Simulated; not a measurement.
The gradient vanishes at this geometry of C3H3F (drawn as C#CCF).

```xyz
7

C      1.7006    -0.0093     0.2191
C      0.5135    -0.0018     0.0511
C     -0.9201     0.0087    -0.1757
F     -1.6187    -0.0703     1.0118
H      2.7539    -0.0161     0.3736
H     -1.2120    -0.8432    -0.7975
H     -1.2172     0.9320    -0.6824
```
Charge 0, spin multiplicity 1.

**Question.** Is this stationary point a minimum or a saddle point for PBE0-D3(BJ)/def2-TZVP, restricted? Give the evidence from the Hessian.

**Answer.** Minimum. Modes (cm⁻¹): 212, 325, 562, 672, 736, 960, 1027, 1085, 1264, 1400, 1484, 2248, 3057, 3099, 3481. The finite-difference Hessian keeps the D3 coordination weights fixed.
